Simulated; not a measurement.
Reactions of `F[Si](F)(Cl)Cl`.

Isolated molecules relaxed with PBE0-D4/def2-TZVP; ΔE leaves out vibrations. CCSD(T)/CBS adds triple-zeta CCSD(T) − MP2 to the extrapolated MP2 energy (def2 sets, frozen cores). Small cases extrapolate CCSD(T) itself. No spin–orbit coupling; open shells (•) take unrestricted orbitals. Spin–orbit coupling would lower the free atoms: a little for Cl. Each species was taken in one conformer, which may not be the lowest.

Order these by ΔE at CCSD(T)/CBS, lowest first. (Estimate.)
A. `F[Si](F)(Cl)Cl` → Cl• + `F[Si](F)Cl`•
B. `F[Si](F)(Cl)Cl` + `O[SiH3]` → `F[Si](F)(Cl)O[SiH3]` + HCl
C. `F[Si](F)(Cl)Cl` + `C=CN=C` → `F[SiH](Cl)Cl` + `C=NC(=C)F`
D. `F[Si](F)(Cl)Cl` → `Cl[Si]Cl` + F₂
E. `F[Si](F)(Cl)Cl` + `N[SiH2]F` → `F[SiH2]N[Si](F)(Cl)Cl` + H–F
F. `F[Si](F)(Cl)Cl` + `C[Si](F)(Cl)N=C=O` → `O=C=N[Si](F)(Cl)Cl` + `C[Si](F)(F)Cl`

B (-0.43 eV), F (-0.03 eV), E (+0.70 eV), C (+2.11 eV), A (+5.13 eV), D (+10.24 eV).

Largest T1 diagnostic: 0.014, for `C[Si](F)(Cl)N=C=O`.

Extrapolated directly: `F[Si](F)(Cl)Cl` → `Cl[Si]Cl` + F₂.

Wall times of runs on species here: PBE0-D4/def2-TZVP vibrational analysis (16 runs), 1.2 s to 3.1 min each. They ran on 2 to 4 threads of various AMD EPYC, Arm Neoverse and Intel Xeon processors (where recorded), plus one NVIDIA H100 GPU for 3 of the runs. Some shared hosts and GPUs; development build.
